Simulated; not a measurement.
The cluster B8C2. The state is a singlet with charge 0. Geometry relaxed at PBE0-D4/def2-SVP.

```tsv
atom	x (Å)	y (Å)	z (Å)
B1	-0.474	0.450	-1.971
B2	0.670	-0.647	2.190
B3	1.513	-1.538	1.190
B4	1.435	-1.487	-0.353
B5	-1.418	1.448	-0.736
B6	0.551	-0.593	-1.250
B7	0.391	-0.393	0.514
B8	-0.925	0.970	0.735
C9	-1.447	1.450	-2.129
C10	-0.296	0.342	1.811
```

The restricted singlet is unstable towards broken spin symmetry in Hartree–Fock (as tested in another run); at PBE0-D4/def2-SVP this wasn't settled. The structure comes from a short search, and lower isomers may exist.

Q: Estimate the harmonic wavenumbers at RKS PBE0-D4/def2-SVP (unscaled). Is this a minimum?

A: 135, 191, 303, 316, 348, 367, 448, 467, 504, 523, 552, 630, 644, 665, 691, 814, 914, 1018, 1193, 1324, 1435, 1555, 1614, 1752 cm⁻¹. Yes, no mode is imaginary beyond noise. Zero-point energy 110.1 kJ/mol. It took 2.3 min on 4 threads of Arm Neoverse V1 on a shared host.
